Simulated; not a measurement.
## A geometry optimisation of C4H14AuClP2 with B3LYP-D3(BJ)/def2-SVP

The starting geometry of this gas-phase triplet was optimised with GFN2-xTB.

```xyz
22

C     1.8075    0.7914    0.0970
C     3.2310    0.7245   -0.3901
C    -2.9181    1.1020    0.2094
C    -1.7614   -1.4057   -0.2792
Au    0.3122    0.9539   -1.2962
Cl   -1.2640    0.9094   -2.9966
P     1.2711   -0.8672    0.8830
P    -1.3330    0.2061    0.4372
H     1.6402    1.5734    0.8423
H     0.7187   -2.1193    1.5209
H     2.3839   -0.9871    1.7138
H     1.7591   -1.6358   -0.1622
H     3.3543   -0.0609   -1.1362
H     3.5322    1.6728   -0.8320
H     3.9067    0.5032    0.4428
H    -1.4222   -0.0747    1.8043
H    -2.8733    2.0626    0.7227
H    -3.7575    0.5159    0.5853
H    -3.0344    1.2766   -0.8615
H    -2.0171   -1.2236   -1.3252
H    -0.9158   -2.0922   -0.2266
H    -2.6200   -1.8253    0.2473
```

Question: Where would you expect an optimisation with B3LYP-D3(BJ)/def2-SVP to take it?

Answer: It falls apart into C4H11AuClP + H3P. Contacts that open: C1–P7 (1.91 → 3.37 Å).

The energy falls by 1.02 eV over 32 steps:

| step | E − E(last) (eV) |
| --- | --- |
| 1 | 1.016 |
| 4 | 0.396 |
| 8 | 0.358 |
| 11 | 0.177 |
| 15 | 0.012 |
| 18 | 0.006 |
| 22 | 0.002 |
| 25 | 0.001 |
| 29 | 0.000 |
| 32 | 0.000 |

Final geometry (Å):

```xyz
22

C     1.7964    1.1573    0.0480
C     3.2290    1.3659   -0.3188
C    -2.8836    1.3876   -0.0884
C    -2.2381   -1.4620   -0.0391
Au    0.3607    0.6803   -1.2914
Cl   -1.1919    0.1444   -3.0590
P     1.4416   -2.0420    1.0455
P    -1.5337    0.1988    0.2474
H     1.5133    1.3631    1.0887
H     1.8866   -3.3341    1.4773
H     2.5756   -1.3634    1.5773
H     1.9958   -2.1739   -0.2599
H     3.4553    1.0790   -1.3578
H     3.5320    2.4266   -0.2005
H     3.9027    0.7791    0.3384
H    -1.3327    0.2689    1.6500
H    -2.5472    2.4048    0.1584
H    -3.7916    1.1447    0.4843
H    -3.0814    1.3325   -1.1691
H    -2.4142   -1.5427   -1.1214
H    -1.4997   -2.2148    0.2682
H    -3.1749   -1.6001    0.5218
```

No frequencies were run, so the end isn't proven a minimum. Open shells are spin-unrestricted. The triplet needn't be the ground state. Atoms past krypton carry core potentials, without spin–orbit terms. Run with an electronic-structure code, 2.2 min on 8 threads of Intel(R) Xeon(R) 6975P-C (Granite Rapids) (shared host).
